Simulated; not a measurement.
Worked example: C2H4O + C3H6I2 → C2H3IO + C3H7I

Species: C2H4O (acetaldehyde) `CC=O`, singlet; C3H6I2 (1,2-diiodopropane) `CC(I)CI`, singlet; C2H3IO (acetyl iodide) `CC(=O)I`, singlet; C3H7I (1-iodopropane) `CCCI`, singlet. The partners trade H for I; both sit on C, so the bond types are kept.

Shapes, held fixed at every level: PBE0-D4/def2-TZVP. Flexible molecules stand in one conformer, not always the lowest. Programs: an electronic-structure code. Electronic energies: no zero-point or thermal term.

At CCSD(T)/def2-TZVPP; 1 Eh = 2625.50 kJ/mol:

| species | energy (Eh) |
| --- | --- |
| C2H4O | -153.590455 |
| C3H6I2 | -712.003166 |
| C2H3IO | -450.145501 |
| C3H7I | -415.458076 |

Q: Work out ΔE of the reaction at this level.

A: 
1. Products less reactants: (-450.145501) + (-415.458076) − [(-153.590455) + (-712.003166)] = -0.009956 Eh = -26.1 kJ/mol.

Other levels give -45.9 (r2SCAN-D4/def2-TZVPP) to -26.4 kJ/mol (MP2/def2-TZVPP). No measured value is set beside it here. For atoms past krypton def2 sets carry core potentials with scalar relativity. Outer-core shells of I are correlated, in sets that cover them unevenly. The median of the other levels is -36.4 kJ/mol.

Cost: 32 timed runs behind this (inputs of 7 to 11 atoms) took 0.75 s to 3 min of wall time each (median 4.5 s), on 1 to 4 threads of various AMD EPYC and Arm Neoverse processors, plus one NVIDIA H100 GPU for 8 of the runs. The hosts and some GPUs were shared, and the program was a development build.
